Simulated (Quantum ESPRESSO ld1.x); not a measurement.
Question: Species: Np II. Configuration: [Rn] 5f4 6d1 7s1. Method: Dirac Kohn-Sham, PBE, spin-unpolarised, spherical densities, point nucleus; open shells are shared between the two j in proportion to 2j + 1; speed of light set to 685.18 atomic units (5 times the physical value, a model run); computed with ld1.x of Quantum ESPRESSO 7.5. Some entries of the table are withheld. Estimate them.

| orbital | occ. | eigenvalue (eV) | r(max) (bohr) | <r^2> (bohr^2) |
|---|---|---|---|---|
| 1s1/2 | 2 | -103236 | 0.011 | 0.0003493 |
| 2s1/2 | 2 | -17992.7 | 0.058 | 0.005352 |
| 2p1/2 | 2 | -17412.4 | 0.045 | 0.003921 |
| 2p3/2 | 4 | -17295.9 | 0.045 | 0.003967 |
| 3s1/2 | 2 | -4553.72 | 0.157 | (1) |
| 3p1/2 | 2 | -4270.03 | 0.147 | 0.02941 |
| 3p3/2 | 4 | -4243.63 | 0.147 | 0.02964 |
| 3d3/2 | 4 | -3716.40 | 0.115 | 0.02240 |
| 3d5/2 | 6 | -3709.11 | 0.115 | 0.02246 |
| 4s1/2 | 2 | -1158.98 | 0.341 | 0.1448 |
| 4p1/2 | 2 | -1027.69 | 0.338 | 0.1451 |
| 4p3/2 | 4 | -1020.86 | 0.341 | 0.1461 |
| 4d3/2 | 4 | -777.242 | 0.327 | 0.1448 |
| 4d5/2 | 6 | -775.521 | 0.327 | 0.1451 |
| 4f5/2 | 6 | -438.450 | 0.277 | 0.1361 |
| 4f7/2 | 8 | -437.949 | 0.277 | 0.1363 |
| 5s1/2 | 2 | -257.891 | (2) | 0.6101 |
| 5p1/2 | 2 | -206.805 | 0.723 | (3) |
| 5p3/2 | 4 | -205.168 | 0.729 | (4) |
| 5d3/2 | 4 | -116.318 | 0.777 | 0.8351 |
| 5d5/2 | 6 | -115.976 | 0.783 | 0.8372 |
| 6s1/2 | 2 | -42.8911 | 1.51 | 3.038 |
| 6p1/2 | 2 | -28.6679 | 1.65 | 3.858 |
| 6p3/2 | 4 | -28.4086 | 1.66 | 3.892 |
| 5f5/2 | 1.71429 | -16.5176 | 0.964 | 1.893 |
| 5f7/2 | 2.28571 | -16.4689 | 0.964 | 1.897 |
| 6d3/2 | 0.4 | -9.0201 | (5) | 8.832 |
| 6d5/2 | 0.6 | -8.9927 | (6) | 8.866 |
| 7s1/2 | 1 | -7.9727 | 3.79 | 20.01 |

Answer: 
(1) 3s1/2 <r^2> (bohr^2): 0.03228
(2) 5s1/2 r(max) (bohr): 0.700
(3) 5p1/2 <r^2> (bohr^2): 0.6650
(4) 5p3/2 <r^2> (bohr^2): 0.6697
(5) 6d3/2 r(max) (bohr): 2.20
(6) 6d5/2 r(max) (bohr): 2.22

Timing: the run behind this took 2.1 s of wall time on one thread (processor not recorded).
